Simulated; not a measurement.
Computed with an electronic-structure code on PBE0-D4/def2-TZVP structures; ΔE is electronic, products minus reactants. CCSD(T)/CBS is the MP2 limit (def2-TZVPP, def2-QZVPP) plus CCSD(T) − MP2 in def2-TZVPP, frozen cores. This one scheme is used for every species. Functionals use def2-TZVPP. Each species was taken in one conformer, which may not be the lowest.

`[CH3][AlH][Cl]` + `NC[SiH3]` → `[CH3][AlH][NH]C[SiH3]` + HCl  (ligand exchange at the Al–Cl bond)

`[CH3][AlH][Cl]`:

```xyz
7

C    -0.081   -0.006   -0.935
Al    0.174    0.117    0.982
Cl   -0.813   -1.247    2.245
H    -0.487    0.931   -1.329
H    -0.757   -0.815   -1.217
H     0.876   -0.168   -1.443
H     1.087    1.189    1.697
```

`NC[SiH3]`:

Cartesian coordinates in Å:
```
N -1.383 0.404 -0.463
C 0.014 0.692 -0.164
Si 0.833 -0.813 0.618
H -1.461 -0.343 -1.141
H -1.850 1.212 -0.855
H 0.057 1.500 0.575
H 0.614 1.030 -1.024
H 0.660 -1.991 -0.278
H 0.225 -1.126 1.937
H 2.291 -0.566 0.795
```

`[CH3][AlH][NH]C[SiH3]`:

Z-matrix (Å, degrees):
```
C
Al 1 1.949
H 1 1.095 2 111.0
H 1 1.093 2 112.6 3 -120.7
H 1 1.095 2 111.1 3 118.3
N 2 1.776 1 119.6 3 119.7
H 2 1.588 1 125.0 3 -60.1
C 6 1.455 2 128.2 1 -177.7
H 6 1.010 2 120.0 1 -0.8
Si 8 1.887 6 111.2 2 115.2
H 8 1.096 6 109.2 2 -4.2
H 8 1.099 6 112.1 2 -120.9
H 10 1.490 8 108.9 6 55.1
H 10 1.491 8 112.2 6 175.3
H 10 1.488 8 109.7 6 -63.3
```

HCl:

Z-matrix (Å, degrees):
```
Cl
H 1 1.279
```

```csv
level,ΔE (kJ/mol)
r2SCAN0-D4,78.6
PBE,74.0
```

What does CCSD(T)/CBS give? (Best estimate.)

The calculation gave: +73.7 kJ/mol. The listed levels differ from it by 4.9, 0.3 kJ/mol.

Largest T1 diagnostic among the species: 0.012.

The D4 term adds −6.4 kJ/mol with B3LYP and −3.8 kJ/mol with PBE0; it sums over pairs of atoms, weighted by their polarisabilities, and B3LYP, whose exchange is more repulsive, gets the larger term. From PBE to PBE0 (25 % exact exchange), in def2-TZVPP and without D4, ΔE moves by +5.4 kJ/mol. Leaving LDA and LC-ωPBE aside and taking each functional with its dispersion term where it has one, the values, not all of them listed here, spread over 13.4 kJ/mol, from BLYP-D4 to r2SCAN0-D4. LDA lies −10.1 kJ/mol from PBE without D4.

B3LYP here is the variant with VWN-RPA as its local correlation; programs differ in this.

CCSD(T)/CBS has its own doubt, a few kJ/mol and more with outer-core shells, so smaller differences from it don't rank the levels.

Wall times of runs on species here (2 to 15 atoms): CCSD(T)/def2-QZVPP single point, 0.95 s on 2 threads; LC-wPBE/def2-TZVPP single point (2 runs), 2 to 2.1 s each on 2 to 4 threads; PBE0-D4/def2-TZVPP single point (4 runs), 0.2 to 2.4 s each on 2 to 4 threads; PBE0-D4/def2-TZVP relaxation (4 runs), 0.65 to 34 s each on 2 to 4 threads; MP2/def2-QZVPP single point (3 runs), 11 to 22 s each on 2 to 4 threads; PBE0-D4/def2-TZVP vibrational analysis (4 runs), 1.5 s to 2.4 min each on 2 to 4 threads. They ran on Arm Neoverse V2 or Intel Xeon 6975P-C (where recorded). Some hosts were shared, and the program was a development build.
